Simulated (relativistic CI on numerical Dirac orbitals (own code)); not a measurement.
**Electric-dipole transitions in Cm XXXIII**

These numbers are calculated, not measured: Dirac-Coulomb-Breit CI, separate exchange-only KLI orbitals for each configuration, a model potential for QED, unscaled Slater integrals (own radial code, finite nucleus).

CI space (outside the closed core [Kr] 4d10): 4f14 5s2 5p2, 4f14 5s 5p3, 4f14 5s2 5p 5d, 4f14 5p4, 4f14 5s2 5d2, 4f14 5s 5p2 5d, 4f14 5s2 5p 5f, 4f14 5p2 5d2, 4f14 5s2 5p 5g, 4f14 5s 5p2 5f, 4f12 5s2 5p4, 4f14 5s2 5f2, 4f13 5s2 5p3, 4f14 5p3 5d, 4f13 5s 5p4, 4f14 5s 5p 5d2. Levels of other configurations are missing.

| λ vac (Å) | Lower | Upper | A (s⁻¹) | E lower (Ry) | E upper (Ry) |
| --- | --- | --- | --- | --- | --- |
| 55.061 | 4f14 5s2 5p 5d 3F°_2 [8] | 4f14 5s2 5d2 3F_2 [76] | 1.41e+12 | 15.2131 | 31.7630 |
| 56.502 | 4f14 5s2 5p2 3P_0 [1] | 4f14 5s2 5p 5d 3D°_1 [9] | 2.21e+12 | 0.0000 | 16.1280 |
| 56.531 | 4f14 5s 5p2 5d 3D_2 [19] | 4f14 5s 5p 5d2 5F°_2 [155] | 2.20e+12 | 20.9671 | 37.0870 |
| 56.589 | 4f14 5s2 5p2 3P_1 [2] | 4f14 5s2 5p 5d 3P°_1 [22] | 1.41e+12 | 6.5941 | 22.6974 |
| 56.818 | 4f14 5s 5p3 3P°_2 [4] | 4f14 5s 5p2 5d 3D_2 [55] | 1.61e+12 | 12.0779 | 28.1163 |
| 56.887 | 4f14 5s 5p3 3P°_2 [4] | 4f14 5s 5p2 5d 5P_3 [54] | 1.00e+12 | 12.0779 | 28.0967 |
| 56.915 | 4f14 5s 5p2 5d 3D_3 [20] | 4f14 5s 5p 5d2 3F°_4 [182] | 1.61e+12 | 22.3729 | 38.3840 |
| 56.948 | 4f14 5s2 5p2 3P_1 [2] | 4f14 5s2 5p 5d 3D°_2 [21] | 8.31e+11 | 6.5941 | 22.5958 |
| 57.000 | 4f14 5s2 5p 5d 3F°_3 [11] | 4f14 5s2 5d2 1G_4 [97] | 1.65e+12 | 16.9261 | 32.9134 |
| 57.228 | 4f14 5s 5p2 5d 3D_3 [20] | 4f14 5s 5p 5d2 5D°_3 [179] | 1.78e+12 | 22.3729 | 38.2964 |
| 57.293 | 4f14 5s2 5p2 1D_2 [3] | 4f14 5s2 5p 5d 3F°_3 [24] | 1.53e+12 | 6.8094 | 22.7147 |
| 57.725 | 4f14 5s2 5p2 1D_2 [3] | 4f14 5s2 5p 5d 3D°_2 [21] | 1.07e+12 | 6.8094 | 22.5958 |
| 58.284 | 4f14 5s2 5p 5d 3D°_1 [9] | 4f14 5s2 5d2 3F_2 [76] | 2.15e+12 | 16.1280 | 31.7630 |
| 67.557 | 4f14 5s2 5p 5d 3D°_2 [21] | 4f14 5s 5p2 5d 3F_3 [141] | 1.18e+12 | 22.5958 | 36.0847 |
| 68.320 | 4f14 5s2 5p 5d 3F°_2 [8] | 4f14 5s 5p2 5d 3G_3 [57] | 1.66e+12 | 15.2131 | 28.5513 |
| 69.728 | 4f14 5s2 5p 5d 3D°_1 [9] | 4f14 5s 5p2 5d 3F_2 [63] | 1.03e+12 | 16.1280 | 29.1969 |
| 70.560 | 4f14 5s2 5p2 1D_2 [3] | 4f14 5s 5p3 1D°_2 [16] | 9.23e+11 | 6.8094 | 19.7242 |
| 71.105 | 4f14 5s2 5p 5d 3P°_2 [10] | 4f14 5s 5p2 5d 3D_3 [69] | 7.75e+11 | 16.8830 | 29.6989 |
| 72.322 | 4f14 5s2 5p2 3P_2 [6] | 4f14 5s 5p3 3P°_2 [37] | 9.27e+11 | 13.5746 | 26.1747 |
| 72.723 | 4f14 5s2 5p 5d 3F°_3 [24] | 4f14 5s2 5p 5f 1G_4 [131] | 9.17e+11 | 22.7147 | 35.2454 |
| 73.722 | 4f14 5s2 5p 5d 3D°_3 [28] | 4f14 5s 5p2 5d 3F_4 [150] | 9.87e+11 | 24.3113 | 36.6721 |
| 74.817 | 4f14 5s2 5p 5d 3F°_4 [26] | 4f14 5s 5p2 5d 5F_5 [134] | 8.18e+11 | 23.3261 | 35.5061 |
| 79.941 | 4f14 5s2 5p 5d 3D°_3 [28] | 4f14 5s 5p2 5d 3F_4 [136] | 8.91e+11 | 24.3113 | 35.7106 |
| 81.633 | 4f14 5s 5p3 3D°_2 [12] | 4f14 5s 5p2 5d 3D_3 [69] | 5.96e+11 | 18.5359 | 29.6989 |
| 84.495 | 4f14 5s 5p3 3D°_3 [13] | 4f14 5s 5p2 5d 3F_4 [70] | 5.63e+11 | 18.9735 | 29.7584 |
| 84.874 | 4f14 5s2 5p2 3P_2 [6] | 4f14 5s2 5p 5d 3D°_3 [28] | 9.21e+11 | 13.5746 | 24.3113 |
| 87.050 | 4f14 5s 5p3 1D°_2 [16] | 4f14 5s 5p2 5d 1F_3 [74] | 6.01e+11 | 19.7242 | 30.1925 |
| 88.516 | 4f14 5s 5p3 3P°_2 [4] | 4f14 5s 5p2 5d 3D_3 [20] | 3.14e+11 | 12.0779 | 22.3729 |
| 88.568 | 4f14 5s2 5p2 3P_1 [2] | 4f14 5s2 5p 5d 3P°_2 [10] | 3.15e+11 | 6.5941 | 16.8830 |
| 90.076 | 4f14 5s2 5p2 1D_2 [3] | 4f14 5s2 5p 5d 3F°_3 [11] | 2.79e+11 | 6.8094 | 16.9261 |

Terms are leading LS components. Brackets give the number of a level in order of energy, since labels repeat. The list gives strong lines, with weight on those to low levels, without lines whose two gauges differ by over a factor of 2.5, among the lowest 200 of 704 levels, so that lines to higher ones, which can be the strongest, are missing. Levels whose partners in the same complex of configurations lie outside the list can be far off, and so can their lines. Rates are taken at the computed energies, electric ones in the length gauge.

At this charge energies of transitions that change n are usually good to better than 1 %, and those within a shell (Δn = 0) to a few per cent.

Task: From the table, what is the radiative lifetime of 4f14 5s2 5d2 3F_2?

Result: The listed rates from this level add up to about 3.57e+12 s⁻¹, 99 % of its decay; with all channels τ = 2.77e-13 s.

LS names give the leading component of a level, which can be under half, so a name can repeat, a term be missing and a line seem to break the LS rules.

The calculation behind this needed 2.1 s on one thread (processor not recorded).
